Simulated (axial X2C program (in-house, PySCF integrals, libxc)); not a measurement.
# RgH: from Re and ωe to a spectrum

A bond curve at the PBE0 level, two-component, was computed with an axial X2C code built on PySCF integrals (basis Rg dyall-v2z [12s14p11d8f], H dyall-v2z [5s1p] (cores contracted in-house)) for the state Ω = 0 (closed shell). Its fit gives Re = 1.5365 Å, ωe = 2671.4 cm⁻¹, ωexe = 45.8 cm⁻¹ and αe = 1.845e-01 cm⁻¹; the masses are 282.0000 and 1.0078 u. Two-component means X2C with spin–orbit coupling and atomic mean-field Coulomb and Gaunt terms.

**Question.** Find the reduced mass, Be and the force constant.

**Answer.** From the PBE0 values: μ = 1.0042 u. Be = 16.8576/(μ Re²) = 7.111 cm⁻¹. k = 5.8918×10⁻⁷ μ ωe² = 4.22 mdyn/Å.

**Question.** Scale the constants to the deuteride (D 2.0141 u) within the Born–Oppenheimer picture.

**Answer.** ρ = √(μH/μD) = 0.7086; ωe = 1893.0, ωexe = 23, Be = 3.571 cm⁻¹; the zero-point energy falls by 383 cm⁻¹.

**Question.** Give B0, the J = 1←0 line in GHz and the most populated J at 300 K (kT = 208.5 cm⁻¹).

**Answer.** B0 = Be − αe/2 = 7.018 cm⁻¹; 2B0 = 420.8 GHz; J(max) ≈ √(kT/2B0) − 1/2 = 3.4, so J = 3.

**Question.** A Morse curve ties αe to the other constants (Pekeris). How well does that hold?

**Answer.** αe(Morse) = 6Be²/ωe × (√(ωexe/Be) − 1) = 1.746e-01 cm⁻¹; the PBE0 curve gives 1.845e-01 cm⁻¹, a ratio of 0.95.

**Question.** Estimate the centrifugal constant by the Kratzer relation.

**Answer.** D = 4Be³/ωe² = 2.02e-04 cm⁻¹.

Occupations by symmetry block were frozen at the best pattern of an incomplete PBE0 search.

Timing: the calculation behind this (2 atoms in its input) needed 4.1 s of wall time on one thread of Intel Xeon at 2.3 GHz. The host was shared with other jobs, which can slow a run.
